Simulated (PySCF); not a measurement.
What does the GFN2-xTB structure of `N#CCOC(F)(F)F` look like in three dimensions?

```
atom  x, y, z in Å
N1     2.269   -1.180   -0.895
C2     1.608   -0.326   -0.529
C3     0.766    0.765   -0.072
O4    -0.232    0.348    0.872
C5    -1.228   -0.383    0.396
F6    -1.860    0.197   -0.642
F7    -0.861   -1.594   -0.045
F8    -2.125   -0.566    1.352
H9     0.298    1.254   -0.937
H10    1.374    1.489    0.478
```

Orientation and origin are arbitrary. Atoms count from 1 in this order. The C–O distances run from 1.324 Å (O4–C5, drawn single) to 1.435 Å (C3–O4, drawn single), a spread of 0.111 Å. The C–F distances run from 1.324 Å (C5–F8, drawn single) to 1.346 Å (C5–F6, drawn single), a spread of 0.022 Å. O4 (ether oxygen) is bent (angle 116.6°). Of the pairs four or more bonds apart, C2···F7 is among the closest relative to their van der Waals radii: 2.82 Å, 89 % of the sum of Bondi's values.

Bonds between heavy atoms (Å): N1≡C2 1.141, C2–C3 1.452, C3–O4 1.435, O4–C5 1.324, C5–F6 1.346, C5–F7 1.340, C5–F8 1.324.

The geometry is computed with GFN2-xTB (gas phase).

Point group: C1 (no symmetry element, even within 0.4 Å). No GFN2-xTB frequencies stand behind this structure, so it isn't proved a minimum. One conformer, not necessarily the lowest (C2–C3–O4–C5 -71°).

Cost: the TDDFT CAM-B3LYP/def2-SVPD run behind this (10 atoms in its input) took 36 s (wall time) on one thread (processor not recorded).
